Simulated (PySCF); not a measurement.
## Frontier levels across methods

Species: C₂H₁₀BOP.
Geometry (PBE0-D3(BJ)/def2-SVP, Å), atoms numbered from 1 in this order:
```xyz
15
C2H10BOP angstrom
C     -2.514    0.043    0.632
C     -1.280   -0.732    0.227
O     -0.183    0.130    0.162
B      1.062   -0.480   -0.172
P      2.425    0.963   -0.063
H     -3.394   -0.616    0.687
H     -2.722    0.842   -0.096
H     -2.367    0.512    1.616
H     -1.090   -1.550    0.954
H     -1.447   -1.224   -0.754
H      1.544   -1.283    0.636
H      1.234   -0.848   -1.340
H      2.658    1.616    1.173
H      2.327    2.092   -0.914
H      3.731    0.519   -0.373
```

Basis pcSseg-1 throughout (PySCF), one geometry. The structure is a single PBE0-D3(BJ)/def2-SVP conformer in the gas phase; no vibrational or solvent corrections.

Q: How do the orbital energies, the gap and the dipole change with the method?

A: 
```
   method                    kind  HOMO (eV)  LUMO (eV)  gap (eV)  μ (D)  SCF cycles
     BLYP                     GGA      -4.91      -0.57      4.34   3.48          15
     OPBE                     GGA      -4.93      -0.63      4.30   3.54          15
      PBE                     GGA      -4.99      -0.70      4.29   3.52          15
    B97-D                     GGA      -5.04      -0.59      4.45   3.49          15
      LDA                     LDA      -5.08      -0.83      4.24   3.54          14
     BP86                     GGA      -5.11      -0.76      4.35   3.49          15
      KT2                     GGA      -5.14      -0.74      4.40   3.50          15
      KT3                     GGA      -5.15      -0.74      4.41   3.52          15
    B97-2           global hybrid      -6.19       0.21      6.40   3.58          12
    B3LYP           global hybrid      -6.24       0.02      6.26   3.55          13
     PBE0           global hybrid      -6.44       0.25      6.69   3.60          12
 mPW1PW91           global hybrid      -6.48       0.24      6.73   3.58          12
CAM-B3LYP  range-separated hybrid      -7.84       1.33      9.17   3.65          12
BHandHLYP           global hybrid      -7.88       1.20      9.08   3.62          12
  wB97X-D  range-separated hybrid      -8.34       2.05     10.39   3.62          12
  LC-wPBE  range-separated hybrid      -9.10       2.53     11.63   3.75          13
       HF            Hartree–Fock     -10.13       3.41     13.53   3.65          10
```

The HOMO spans 5.22 eV, from BLYP down to HF, and the gap runs from 4.24 eV (LDA) to 13.53 eV (HF). Over the methods BLYP (0 %), OPBE (0 %), PBE (0 %), B97-D (0 %), LDA (0 %), BP86 (0 %), KT2 (0 %), KT3 (0 %), B97-2 (21 %), B3LYP (20 %), PBE0 (25 %), mPW1PW91 (25 %), BHandHLYP (50 %), HF (100 %), a straight line through the gap against the share of exact exchange rises by 0.92 eV for each 10 % (correlation coefficient 1.000). The dipole ranges from 3.48 D (BLYP) to 3.75 D (LC-wPBE). This basis has no diffuse functions.

Time and hardware: 17 timed runs behind this (inputs of 15 atoms) needed 4.9 to 25 s of wall time each (median 16 s), on one thread of Arm Neoverse V1 or Arm Neoverse V2. Of these: HF/pcSseg-1 NMR shielding, 4.9 s; PBE0/pcSseg-1 NMR shielding, 12 s; B97-2/pcSseg-1 NMR shielding, 13 s; OPBE/pcSseg-1 NMR shielding, 16 s; BLYP/pcSseg-1 NMR shielding, 16 s; LC-wPBE/pcSseg-1 NMR shielding, 25 s. This isn't a like-for-like benchmark. The hosts were shared with other jobs, which can slow a run.
